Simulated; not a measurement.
Reactions of ClFOSW (`[O]=[W]([F])(=[S])[Cl]`).

Gas-phase electronic energies from the program, PBE0-D4/def2-TZVP geometries. CCSD(T)/CBS adds triple-zeta CCSD(T) − MP2 to the extrapolated MP2 energy (def2 sets, frozen cores). Functionals use def2-TZVPP. Elements past krypton have def2 core potentials. For Mg, Se, W outer-core shells are correlated without core-valence functions, which leaves a few kJ/mol of doubt a bond. Scalar relativity is left out up to krypton. One conformer a species, not always the lowest.

| reaction | HF/CBS(def2) (eV) | ωB97X-V (eV) | B2PLYP (eV) | CCSD(T)/CBS(def2) (eV) |
| --- | --- | --- | --- | --- |
| `[O]=[W]([F])(=[S])[Cl]` + `CO[SiH2]O[SiH](O)F` → `C[O][W](=[O])([F])=[S]` + `O[SiH](F)O[SiH2]Cl` | 0.04 | 0.02 | 0.11 | 0.11 |
| `[O]=[W]([F])(=[S])[Cl]` + `[OH][MgH]` → `[O]=[W]([OH])(=[S])[Cl]` + `[F][MgH]` | -0.50 | -0.47 | -0.47 | -0.50 |
| `[O]=[W]([F])(=[S])[Cl]` + `CCCF` → `[O]=[W]([F])([F])=[S]` + `CCCCl` | -0.10 | -0.20 | -0.11 | -0.13 |
| `[O]=[W]([F])(=[S])[Cl]` + `N=C(N)[SiH3]` → `[NH2][W](=[O])([F])=[S]` + `N=C([SiH3])Cl` | 0.56 | 0.51 | 0.56 | 0.48 |
| `[O]=[W]([F])(=[S])[Cl]` + `C=C(N)S` → `[NH2][W](=[O])(=[S])[Cl]` + `C=C(F)S` | 0.63 | 0.67 | 0.69 | 0.63 |
| `[O]=[W]([F])(=[S])[Cl]` + `Cl[SiH2][SeH]` → `[O]=[W](=[S])([Cl])[Cl]` + `F[SiH2][SeH]` | -0.53 | -0.41 | -0.57 | -0.58 |
| `[O]=[W]([F])(=[S])[Cl]` + `[CH3][Al]([OH])[SH]` → `[CH3][W](=[O])([F])=[S]` + `[OH][Al]([SH])[Cl]` | -0.54 | -0.39 | -0.29 | -0.39 |
| `[O]=[W]([F])(=[S])[Cl]` + `BCBC` → `[CH3][W](=[O])(=[S])[Cl]` + `BCBF` | -0.34 | -0.18 | -0.24 | -0.31 |
| `[O]=[W]([F])(=[S])[Cl]` + `COC(C)(O)F` → `[O]=[W]([OH])([F])=[S]` + `COC(C)(F)Cl` | 0.61 | 0.48 | 0.56 | 0.53 |

Largest T1 diagnostic: 0.023, for `[CH3][W](=[O])([F])=[S]`.

Wall-clock times of runs on species here (3 to 14 atoms): PBE0-D4/def2-TZVPP single point (28 runs), 0.35 to 17 s each on 2 to 4 threads, plus one NVIDIA H100 GPU for 2 of the runs; PBE0-D4/def2-TZVP vibrational analysis (25 runs), 4.2 s to 8.4 min each on 2 to 4 threads. They ran on various AMD EPYC, Arm Neoverse and Intel Xeon processors (where recorded). Some hosts and some GPUs were shared, and the program was a development build.
